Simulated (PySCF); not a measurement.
N 1s core levels and what the atom is bonded to

Gas-phase molecules, one conformer each, relaxed by PBE0-D3(BJ)/def2-SVP with no frequency check. Core levels by delta-SCF with SCAN, pcX-2 on the ionised atom and pcseg-1 elsewhere, spin-free X2C; energies from the vacuum level.

```tsv
structure (SMILES)	N bonded to	mean electronegativity of these (Pauling)	N 1s (eV)
F[SiH]1N[SiH2]N1	2 Si + 1 H	2.00	404.30
N[SiH](Cl)C[SiH3]	1 Si + 2 H	2.10	405.01
C[NH][GaH-]1[PH2+][GaH2-][PH2+]1	1 C + 1 Ga + 1 H	2.19	403.43
OC([SiH3])(N[SiH3])O[SiH3]	1 C + 1 Si + 1 H	2.22	?
CN(C)[Si](O)(O)O	2 C + 1 Si	2.33	404.38
[SiH3]NN([SiH3])[SiH3]	1 N + 1 Si + 1 H	2.38	405.21
```

**Question.** Fit a straight line to the complete rows and predict the core level of N in OC([SiH3])(N[SiH3])O[SiH3], bonded to 1 C + 1 Si + 1 H.

**Answer.** E = 401.989 + 1.126·χ (5 points, rms 0.61 eV, correlation 0.254). At 2.22 this gives 404.49 eV; the calculation itself gave 404.77 eV, so the fit is off by 0.28. The points scatter widely, so the line says little.

For scale, for OC([SiH3])(N[SiH3])O[SiH3]: hardware: 1 thread of Intel Xeon 6975P-C (x86_64), shared host; wall time 42 s, peak memory 0.74 GiB, launched as `OMP_NUM_THREADS=1 python cluster_run.py task.json out`.
